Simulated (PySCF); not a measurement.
# [Yb(NC)2]+ at several levels of theory

Computed with PySCF 2.14.0 (density fitting, no spin-orbit coupling) at the geometry relaxed with PBE0:

```xyz
5
[Yb(NC)2]+ (singlet in the valence; each metal's 4f electrons, 13 of them, lie in its core potential, out of spins and levels)
Yb    0.0000    0.0000   -0.5062
N     1.7150    0.0000    0.6308
C     2.7039    0.0000    1.3063
N    -1.7150    0.0000    0.6308
C    -2.7039    0.0000    1.3063
```

```json
{"level": "PBE0", "basis": "Yb lcecp-1-SVP with ECP59, N def2-SVP, C def2-SVP", "state": "singlet", "HOMO (eV)": "-12.93", "gap (eV)": "4.24", "charge on Yb1 (e)": "1.56", "population of f-type functions on Yb1 (polarisation alone where 4f lies in the core)": "0.04", "dipole about the centre of mass (D)": "7.17", "largest force component (eV/Å)": "0.00"}
{"level": "BP86", "basis": "the same", "state": "singlet", "HOMO (eV)": "-11.51", "gap (eV)": "2.19", "charge on Yb1 (e)": "1.43", "population of f-type functions on Yb1 (polarisation alone where 4f lies in the core)": "0.04", "dipole about the centre of mass (D)": "6.75", "largest force component (eV/Å)": "1.14"}
{"level": "TPSS", "basis": "the same", "state": "singlet", "HOMO (eV)": "-11.57", "gap (eV)": "2.33", "charge on Yb1 (e)": "1.51", "population of f-type functions on Yb1 (polarisation alone where 4f lies in the core)": "0.03", "dipole about the centre of mass (D)": "6.92", "largest force component (eV/Å)": "0.86"}
```

In the lcecp rows the 4f levels are missing from HOMO and gap, and the state counts the valence alone.

Charges are Mulliken's, which hang on the basis. The relaxation used the grid (50, 194), these runs (75, 302) or, all-electron (x2c bases, spin-free X2C Hamiltonian), (99, 590).

Task: What does PBE0 with Yb lcecp-1-TZVP with ECP59, N def2-TZVP, C def2-TZVP give here?

Result: state singlet, HOMO (eV) -13.02, gap (eV) 4.39, charge on Yb1 (e) 1.90, population of f-type functions on Yb1 (polarisation alone where 4f lies in the core) 0.04, dipole about the centre of mass (D) 7.18, largest force component (eV/Å) 0.71. Time: 8.5 s on 2 threads of Arm Neoverse V2, with other jobs on the host, from free ions and atoms.

In the first row's basis the gap widens with exact exchange: 2.2 to 2.3 eV for BP86, TPSS (none); 4.2 eV for PBE0 (a fixed share).

An lcecp potential fixes the number of 4f electrons, so in runs with it no electron can move into or out of that shell.
